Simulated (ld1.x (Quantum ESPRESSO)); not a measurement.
# Pseudopotential generation for Pu (Z = 94): TM, PBE, scalar-relativistic.

Input for ld1.x (Quantum ESPRESSO) 7.5:

```
&input
   title='Pu', zed=94., rel=1, dft='PBE', iswitch=3,
   config='[Rn] 5f5 6d0 7s0 7p0',
   nld=4, rlderiv=4.20, eminld=-8.0, emaxld=5.0, deld=0.04
 /
 &inputp
   pseudotype=2, tm=.true., lloc=-2, rcloc=3.05,
   nlcc=.false.,
   file_pseudopw='Pu.UPF', file_wfcaegen='ae.wfc', file_wfcncgen='nc.wfc', file_beta='beta', file_chi='chi'
 /
4
6S  1  0   2.00   0.00  1.50  1.50  0.0
6P  2  1   6.00   0.00  1.90  1.90  0.0
6D  3  2   0.00   0.00  3.85  3.85  0.0
5F  4  3   5.00   0.00  1.30  1.30  0.0
 &test
   configts(1)='5f5 6s2 6p6 6d0 7s0 7p0'
 /
```

Command:

```bash
ld1.x < Pu.in > Pu.out
```

Resulting log (shortened: banner, matrices, multipoles, cross overlaps and the repeated all-electron block are left out):

```
Program LD1 v.7.5
     --------------------------- All-electron run ----------------------------

     Pu
     scalar relativistic calculation

     atomic number is 94.00
     dft =PBE   lsd =0 sic =0 latt =0  beta=0.20 tr2=1.0E-14
     Exchange-correlation= PBE
                           (   1   4   3   4   0   0   0)
     mesh =1293 r(mesh) = 100.15362 a.u. xmin = -7.00 dx = 0.01250
     1 Ry =  13.60569312 eV, c = 137.03599908

     n l     nl                  e(Ry)          e(Ha)          e(eV)
     1 0     1S 1( 2.00)     -8999.0287     -4499.5143   -122438.0226
     2 0     2S 1( 2.00)     -1698.0383      -849.0191    -23102.9876
     2 1     2P 1( 6.00)     -1398.8203      -699.4102    -19031.9200
     3 0     3S 1( 2.00)      -433.1411      -216.5705     -5893.1844
     3 1     3P 1( 6.00)      -350.5793      -175.2897     -4769.8747
     4 0     4S 1( 2.00)      -113.1965       -56.5983     -1540.1174
     4 1     4P 1( 6.00)       -86.2716       -43.1358     -1173.7846
     3 2     3D 1(10.00)      -281.6679      -140.8340     -3832.2874
     5 0     5S 1( 2.00)       -26.8409       -13.4204      -365.1889
     5 1     5P 1( 6.00)       -18.4301        -9.2151      -250.7547
     4 2     4D 1(10.00)       -60.1021       -30.0510      -817.7301
     6 0     6S 1( 2.00)        -5.5401        -2.7701       -75.3769
     5 2     5D 1(10.00)        -9.8158        -4.9079      -133.5512
     4 3     4F 1(14.00)       -32.6627       -16.3314      -444.3987
     6 1     6P 1( 6.00)        -3.5070        -1.7535       -47.7147
     5 3     5F 1( 5.00)        -2.0832        -1.0416       -28.3432
     6 2     6D 1( 0.00)        -1.6730        -0.8365       -22.7624
     7 0     7S 1( 0.00)        -1.6600        -0.8300       -22.5856
     7 1     7P 1( 0.00)        -1.1986        -0.5993       -16.3083

     final scf error:  6.4E-15 reached in  33 iterations

     Etot =  -59139.186885 Ry,  -29569.593443 Ha, -804629.628305 eV

     Ekin =   70325.830743 Ry,   35162.915371 Ha,  956831.671703 eV
     Encl = -150246.478518 Ry,  -75123.239259 Ha,-2044207.479528 eV
     Eh   =   21761.515493 Ry,   10880.757746 Ha,  296080.501684 eV
     Exc  =    -980.054602 Ry,    -490.027301 Ha,  -13334.322164 eV

     normalization and overlap integrals

     s(1S/1S) =  1.000000  <r> =   0.0132  <r2> =    0.0002  r(max) =   0.0078
     s(2S/2S) =  1.000000  <r> =   0.0554  <r2> =    0.0037  r(max) =   0.0465
     s(2P/2P) =  1.000000  <r> =   0.0520  <r2> =    0.0033  r(max) =   0.0400
     s(3S/3S) =  1.000000  <r> =   0.1431  <r2> =    0.0235  r(max) =   0.1329
     s(3P/3P) =  1.000000  <r> =   0.1479  <r2> =    0.0254  r(max) =   0.1362
     s(4S/4S) =  1.000000  <r> =   0.3091  <r2> =    0.1078  r(max) =   0.2957
     s(4P/4P) =  1.000000  <r> =   0.3340  <r2> =    0.1266  r(max) =   0.3148
     s(3D/3D) =  1.000000  <r> =   0.1347  <r2> =    0.0212  r(max) =   0.1115
     s(5S/5S) =  1.000000  <r> =   0.6388  <r2> =    0.4559  r(max) =   0.6106
     s(5P/5P) =  1.000000  <r> =   0.7205  <r2> =    0.5823  r(max) =   0.6748
     s(4D/4D) =  1.000000  <r> =   0.3462  <r2> =    0.1378  r(max) =   0.3188
     s(6S/6S) =  1.000000  <r> =   1.3983  <r2> =    2.1808  r(max) =   1.2927
     s(5D/5D) =  1.000000  <r> =   0.8414  <r2> =    0.8036  r(max) =   0.7647
     s(4F/4F) =  1.000000  <r> =   0.3404  <r2> =    0.1353  r(max) =   0.2744
     s(6P/6P) =  1.000000  <r> =   1.7115  <r2> =    3.2809  r(max) =   1.5399
     s(5F/5F) =  1.000000  <r> =   1.2918  <r2> =    2.0202  r(max) =   0.9819
     s(6D/6D) =  1.000000  <r> =   2.4689  <r2> =    6.9012  r(max) =   2.1048
     s(7S/7S) =  1.000000  <r> =   3.1747  <r2> =   11.1648  r(max) =   2.9497
     s(7P/7P) =  1.000000  <r> =   3.9087  <r2> =   16.9476  r(max) =   3.6481

     ------------------------ End of All-electron run ------------------------

     --------------------- Generating NC pseudopotential ---------------------

      Generating local potential from pseudized AE potential:
      Matching radius rcloc =   3.0500
      Enforcing V''(0)=0 (lloc=-2)

      Local pseudo, rcloc= 3.024 Estimated cut-off energy=     3.35 Ry

      Wfc   6S  rcut= 1.502  Using Troullier-Martins method

      Wfc   6P  rcut= 1.881  Using Troullier-Martins method

      Wfc   6D  rcut= 3.883  Using Troullier-Martins method

      Wfc   5F  rcut= 1.293  Using Troullier-Martins method

     ------------------- End of pseudopotential generation -------------------

     Computing logarithmic derivative in   4.21216
     Computing logarithmic derivative in   4.21216
     Computing the partial wave expansion
     R is outside the sphere for l=    0 j= 0.00
     R is outside the sphere for l=    1 j= 0.00
     R is outside the sphere for l=    2 j= 0.00
     R is outside the sphere for l=    3 j= 0.00

     ---------------------- Testing the pseudopotential ----------------------

     Pu
     scalar relativistic calculation

     atomic number is 94.00   valence charge is 16.00
     dft =PBE   lsd =0 sic =0 latt =0  beta=0.20 tr2=1.0E-14
     mesh =1293 r(mesh) = 100.15362 xmin = -7.00 dx = 0.01250

     n l     nl             e AE (Ry)        e PS (Ry)    De AE-PS (Ry)
     4 3     5F   1( 5.00)       -2.08319       -2.08313       -0.00006
     1 0     6S   1( 2.00)       -5.54010       -5.54014        0.00004
     2 1     6P   1( 6.00)       -3.50697       -3.50698        0.00001
     3 2     6D   1( 0.00)       -1.67300       -1.67300        0.00000
     2 0     7S   1( 0.00)       -1.66001       -1.57361       -0.08640  !
     3 1     7P   1( 0.00)       -1.19864       -1.17193       -0.02671  !

     eps = 1.3E-15  iter =  6

     Etot =  -59139.186885 Ry,  -29569.593443 Ha, -804629.628305 eV
     Etotps =  -138.508271 Ry,     -69.254136 Ha,   -1884.501036 eV

     Ekin =      82.774161 Ry,      41.387081 Ha,    1126.199838 eV
     Encl =    -231.781970 Ry,    -115.890985 Ha,   -3153.554353 eV
     Ehrt =     100.284951 Ry,      50.142475 Ha,    1364.446262 eV
     Ecxc =     -14.379924 Ry,      -7.189962 Ha,    -195.648829 eV
     Epseu=     -75.405490 Ry,     -37.702745 Ha,   -1025.943954 eV

     ---------------------- End of pseudopotential test ----------------------
```

Generation and configuration tests took about 2.2 s on one core of a shared server CPU.
